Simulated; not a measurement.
Results of a calculation; reference values are marked as such.
Rf III, configuration [Rn] 5f14 7s2. Code: a radial shooting solver on a logarithmic mesh with Libxc functionals. Model: Dirac Kohn-Sham, LDA (Slater exchange, Perdew-Wang correlation), spin-unpolarised, spherical densities, point nucleus.

Unscreened Slater integrals over Kohn-Sham orbitals (eV). Large and small components are both included.

integral,value
"F0(7s1/2,7s1/2)",8.7104
"F0(7s1/2,5f7/2)",10.992
"G3(7s1/2,5f7/2)",0.60366
"F0(7s1/2,5f5/2)",11.020
"G3(7s1/2,5f5/2)",0.57223
"F0(7s1/2,6p3/2)",10.428
"G1(7s1/2,6p3/2)",1.5699
"F0(5f7/2,5f7/2)",25.942
"F2(5f7/2,5f7/2)",12.900
"F4(5f7/2,5f7/2)",8.4536
"F6(5f7/2,5f7/2)",6.2220
"F0(5f7/2,5f5/2)",26.325
"F2(5f7/2,5f5/2)",13.097
"F4(5f7/2,5f5/2)",8.5882
"G2(5f7/2,5f5/2)",13.069
"G4(5f7/2,5f5/2)",8.5734
"G6(5f7/2,5f5/2)",6.3133
"F0(5f7/2,6p3/2)",18.820
"F2(5f7/2,6p3/2)",7.6897
"G2(5f7/2,6p3/2)",4.3603
"G4(5f7/2,6p3/2)",3.3063
"F0(5f5/2,5f5/2)",26.725
"F2(5f5/2,5f5/2)",13.316
"F4(5f5/2,5f5/2)",8.7410
"F0(5f5/2,6p3/2)",18.947
"F2(5f5/2,6p3/2)",7.5748
"G2(5f5/2,6p3/2)",4.1030
"G4(5f5/2,6p3/2)",3.1414
"F0(6p3/2,6p3/2)",16.157
"F2(6p3/2,6p3/2)",8.8371

Time and hardware: the run behind this took 0.21 s (wall time) on one thread of Intel Xeon Platinum 8375C. The host was shared with other jobs.
